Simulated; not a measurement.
The manganese ion Mn3+, configuration [Ar] 3d4 (the NIST ground configuration).

All-electron calculation, Dirac Kohn-Sham, PBE, spin-unpolarised, spherical densities, point nucleus; open shells are shared between the two j in proportion to 2j + 1. Program: a radial shooting solver on a logarithmic mesh with Libxc functionals.

Energy parts (hartree):
total: -1156.23812
kinetic: 1171.14102
electron-nucleus: -2733.16491
Hartree: 456.79740
exchange-correlation: -51.01163

Orbitals (lengths in bohr, moments of r in powers of bohr; <r^-3> diverges for s and p1/2):
1s1/2: occ. 2; eigenvalue (hartree) -237.5893; <r^2> 0.004988
2s1/2: occ. 2; eigenvalue (hartree) -28.69577; <r^2> 0.09215
2p1/2: occ. 2; eigenvalue (hartree) -24.77109; <r^2> 0.07398
2p3/2: occ. 4; eigenvalue (hartree) -24.38784; <r^-3> 409.0; <r^2> 0.07563
3s1/2: occ. 2; eigenvalue (hartree) -4.47642; <r^2> 0.8201
3p1/2: occ. 2; eigenvalue (hartree) -3.34982; <r^2> 0.9159
3p3/2: occ. 4; eigenvalue (hartree) -3.30178; <r^-3> 51.62; <r^2> 0.9331
3d3/2: occ. 1.6; eigenvalue (hartree) -1.51724; <r^-3> 4.822; <r^2> 1.364
3d5/2: occ. 2.4; eigenvalue (hartree) -1.51205; <r^-3> 4.750; <r^2> 1.372

The highest occupied level is 3d5/2 at -41.145 eV. The density falls to 0.001 e/bohr^3 at r = 2.77 bohr. Summed over all electrons, <r^2> = 13.33 bohr^2, which gives a Langevin (diamagnetic) susceptibility term of -10.6 x 10^-6 cm^3/mol. For comparison, the ionisation energy in NIST's Atomic Spectra Database is 51.2 eV (semi-empirical). In exact Kohn-Sham theory the highest level is minus the ionisation energy, but local and semilocal functionals leave it too shallow, through self-interaction and a potential that decays too fast; potentials with the right tail come closer.

Beside tabulated values, note that spin-unpolarised runs miss the spin-polarisation part of the exchange energy of open shells.

The run behind this took 0.12 s of wall time on one thread (processor not recorded).
